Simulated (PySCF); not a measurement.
## Structure revision by computed shifts

A compound C₈H₉Cl gives the data below (simulated from a calculation) and was assigned the structure `ClCC1=CC2(C=C1)CC2`.

¹³C{¹H} NMR (computed): δ 153.9 (C), 147.9 (C), 135.3 (CH), 135.2 (CH), 132.5 (CH), 131.8 (CH), 34.5 (CH2), 21.8 (CH3).

¹H NMR (400 MHz, computed): δ 7.20 (m, 1H), 7.14 (s, 1H), 7.14 (m, 1H), 6.97 (d, 1H), 2.43 (q, 2H), 1.16 (t, 3H).

No solvent model, one conformer, non-relativistic, one averaged value for each set of equivalent atoms. B3LYP/pcSseg-1 with gauge-including orbitals; PBE0-D3(BJ)/def2-SVP geometry; PySCF.

Referencing at the same level of theory: TMS for ¹H (σref 31.38), ¹³C (σref 179.24).

Question: Compare with the shifts computed for the proposed structure, pairing carbons in order of shift.

Answer: Atoms are numbered as in `[Cl:1][CH2:2][C:3]1=[CH:4][C:5]2([CH:6]=[CH:7]1)[CH2:8][CH2:9]2` (H(Xn): hydrogen on atom n).

```csv
atom,computed for proposal,given list,difference
C3,150.0,153.9,-3.9
C6,149.7,147.9,+1.8
C4,144.9,135.3,+9.6
C7,138.6,135.2,+3.4
C2,48.5,132.5,-84.0
C5,39.6,131.8,-92.2
C8,15.7,34.5,-18.8
C9,15.7,21.8,-6.1
```

The rms difference is 44.8 ppm and the largest -92.2 ppm at C5 (three-membered-ring carbon). The proposal also would give 7 carbon signals, not 8. The carbon types in order of shift don't match either: C, CH, CH, CH, CH2, C, CH2, CH2 for the proposal against C, C, CH, CH, CH, CH, CH2, CH3 in the data. The proposal doesn't fit.

Question: Which isomer fits?

Answer: 1-chloro-3-ethylbenzene.

- Carbon types of the structure: 2 × C, 4 × CH, 1 × CH2, 1 × CH3, which accounts for all hydrogens.
- δC 153.9: substituted aromatic carbon.
- δC 147.9: aromatic carbon bearing chlorine.
- δC 135.3, 135.2, 132.5, 131.8: aromatic CH; the aromatic region.
- δH 2.43: hydrogen on an sp3 CH2 on an aromatic ring; benzylic-type position, deshielded by the ring.

This is the structure that produced the data.

Carbons that carry Cl, above all several Cl atoms, come out too deshielded, partly because spin–orbit coupling is missing. Shifts are as computed. Against solution values, carbons near 30 ppm lie about +2 ppm off and those near 130 ppm about +6 ppm. Of 1211 compounds with measured shifts, 218 miss one by over three times the rms of a fit or turn the order of signals round; such compounds aren't used in these exercises. Multiplicities follow the n + 1 count of equivalent neighbours, as no J values were calculated; m marks all less simple cases, F and P coupling included.

Run times: of two timed runs behind this (B3LYP/pcSseg-1 NMR shielding; inputs of 18 atoms), the shorter took 25 s of wall time and the longer 30 s, on one thread (processor not recorded).
